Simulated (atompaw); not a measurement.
Pseudopotential generation for Tl: PAW (atompaw), PBE, scalar-relativistic.

atompaw 4.2.0.5 input, output lines left out:

```
Tl 81
GGA-PBE scalarrelativistic loggrid 2001 logderivrange -3 5 201
6 6 5 4 0 0
6 1 1
0 0 0
c
c
c
c
c
v
c
c
c
c
v
c
c
c
c
2
2.30 2.00 2.05 2.00
y
3.25
n
y
2.1
n
y
0.05
n
custom rrkj vanderbiltortho sinc
3 0 troulliermartins
2.30
1.75
2.30
2.30
2.30
```

All-electron outer shells of the reference configuration (PBE, scalar-relativistic, ld1.x):

| shell | level (eV) | outermost node (bohr) | outermost maximum (bohr) |
| --- | --- | --- | --- |
| 5p | -76.10 | 0.50 | 0.91 |
| 5d | -15.49 | 0.53 | 1.11 |
| 6s | -9.55 | 1.04 | 2.08 |
| 6p | -2.37 | 1.23 | 2.91 |

(1) Does the generator finish with these settings?

## Answers

(1) No. atompaw 4.2.0.5 stopped with "atompaw: The overlap operator has at least one negative eigenvalue!": the overlap operator built from these waves and projectors is not positive definite.

The atompaw run behind this lasted 11 s of wall time on one thread (processor not recorded).
